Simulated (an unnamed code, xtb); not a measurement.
## CH3BCl2Ge: which of two isomers lies lower

Structure I: `ClB[CH2][Ge][Cl]`, a singlet. Structure II: `C[B](Cl)[Ge][Cl]`, a singlet. Both are isolated molecules in the gas phase, relaxed with PBE0-D3(BJ)/pcseg-1; the shapes shown needn't be the lowest conformers.

I (Å):

```yaml
atoms:
  - { symbol: C, position_ang: [-0.1217, 1.5156, 1.9588] }
  - { symbol: B, position_ang: [-1.4496, 1.0335, 1.3716] }
  - { symbol: Cl, position_ang: [-2.0989, -0.5402, 1.8627] }
  - { symbol: Cl, position_ang: [1.0376, 1.6631, -1.0220] }
  - { symbol: Ge, position_ang: [1.3933, 0.6458, 0.9142] }
  - { symbol: H, position_ang: [-2.0601, 1.6135, 0.5231] }
  - { symbol: H, position_ang: [0.0625, 1.1985, 2.9938] }
  - { symbol: H, position_ang: [0.0331, 2.5960, 1.8274] }
```

II (Å):

| atom | x (Å) | y (Å) | z (Å) |
| --- | --- | --- | --- |
| C | -1.0332 | 0.3851 | 1.7627 |
| B | -0.5955 | 1.8347 | 1.4326 |
| Cl | -1.2734 | 2.6652 | 0.0159 |
| Cl | 2.3921 | 2.0068 | 1.3404 |
| Ge | 0.7806 | 3.0875 | 2.4521 |
| H | -0.2866 | -0.1678 | 2.3457 |
| H | -1.3099 | -0.1985 | 0.8753 |
| H | -1.9381 | 0.4563 | 2.3902 |

Task: Estimate E(II) − E(I) at the level CCSD(T)/def2-SVP + ΔMP2/def2-TZVPP.

Result: Calculated at CCSD(T)/def2-SVP + ΔMP2/def2-TZVPP: E(II) − E(I) = +0.386 eV, so structure I lies lower.

Level by level:

| level | geometry | E(II) − E(I) (eV) | departure from the last row (eV) | job, with rough time for the two |
| --- | --- | --- | --- | --- |
| PBE0-D3(BJ)/pcseg-1 | PBE0-D3(BJ)/pcseg-1 | +0.288 | −0.098 | optimisation, 2.3 min |
| HF/def2-SVP | PBE0-D3(BJ)/pcseg-1 | +0.337 | −0.049 | part of the CCSD(T) run |
| MP2/def2-SVP | PBE0-D3(BJ)/pcseg-1 | +0.403 | +0.017 | part of the CCSD(T) run |
| CCSD(T)/def2-SVP | PBE0-D3(BJ)/pcseg-1 | +0.347 | −0.039 | single point |
| CCSD(T)/def2-SVP + ΔMP2/def2-TZVPP | PBE0-D3(BJ)/pcseg-1 | +0.386 |  | single point, 47 s |

As drawn, II has 1 B–Ge, 1 C–H in place of 1 C–Ge, 1 B–H.

The levels shown agree on the order. The largest departure from CCSD(T)/def2-SVP + ΔMP2/def2-TZVPP is that of PBE0-D3(BJ)/pcseg-1, 0.098 eV. Levels run at GFN2-xTB geometries aren't shown. The last row adds to CCSD(T) the change of the MP2 difference between the two basis sets, here +0.039 eV.

With harmonic frequencies from PBE0-D3(BJ)/pcseg-1 (ideal gas, rigid rotor, one conformer each, 298.15 K, 1 atm): on the last row, ΔE + ΔZPE = +0.408 eV. A mode under 50 cm⁻¹ makes harmonic enthalpies and free energies unreliable, so none is given.

The correlated steps freeze 21 core orbitals; the filled d shell of Ge is correlated, in a basis made for valence electrons. Programs: unnamed code; the last row on 2 threads of Intel(R) Xeon(R) Platinum 8259CL CPU @ 2.50GHz (Skylake/Cascade Lake) on a shared host.

Run times: 14 timed runs behind this (inputs of 8 atoms), on 2 threads of Intel Xeon Platinum 8259CL (Skylake/Cascade Lake). The machines were shared, so the times are rough. The unnamed code was a development build.
